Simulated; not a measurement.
The numbers below are computed, except where a source is named.
Ionisation ladder of zinc, from Zn to Zn6+. Each ion is in the ground configuration listed by NIST, and IE = E(next ion) - E(this ion). Code: a radial shooting solver on a logarithmic mesh with Libxc functionals. Model: Dirac Kohn-Sham, BLYP, spin-unpolarised, spherical densities, finite nucleus; open shells fill j = l - 1/2 first; Fermi nuclear charge, rms radius 3.9283 fm.

| species | configuration | IE, Delta-SCF (eV) | -e(HOMO) (eV) | HOMO | IE, NIST (eV) | kind | error (eV) |
|---|---|---|---|---|---|---|---|
| Zn | [Ar] 3d10 4s2 | 9.940 | 5.961 | 4s1/2 | 9.394 | exp. | +0.546 |
| Zn+ | [Ar] 3d10 4s1 | 18.657 | 14.126 | 4s1/2 | 17.964 | exp. | +0.692 |
| Zn2+ | [Ar] 3d10 | 40.386 | 30.740 | 3d5/2 | 39.723 | exp. | +0.663 |
| Zn3+ | [Ar] 3d9 | 61.600 | 50.532 | 3d5/2 | 59.57 | exp. | +2.027 |
| Zn4+ | [Ar] 3d8 | 85.401 | 73.097 | 3d5/2 | 83 | semi-emp. | +2.801 |
| Zn5+ | [Ar] 3d7 | 111.51 | 98.088 | 3d5/2 | 108 | semi-emp. | +3.5 |
| Zn6+ | [Ar] 3d6 | 139.72 | 125.27 | 3d5/2 | 134 | semi-emp. | +5.8 |

Reference values: NIST Atomic Spectra Database (exp. = measured, semi-emp. = semi-empirical, theory = theoretical value adopted there). Errors are taken from the NIST values before rounding. The ionisation energy per charge of the ion left behind rises most, in proportion, at Zn2+ ([Ar] 3d10), from 9.328 to 13.462 eV. Against the entries that are not theoretical the mean signed error is +3.7 % and the largest +5.8 %. Spin polarisation and multiplet splitting are left out, so open shells lie too high by an amount that depends on their filling.

Beside tabulated values, note that spin-unpolarised runs miss the spin-polarisation part of the exchange energy of open shells.

Cost: 8 timed runs behind this needed 0.09 to 3.6 s of wall time each (median 0.095 s), on one thread (processor not recorded).
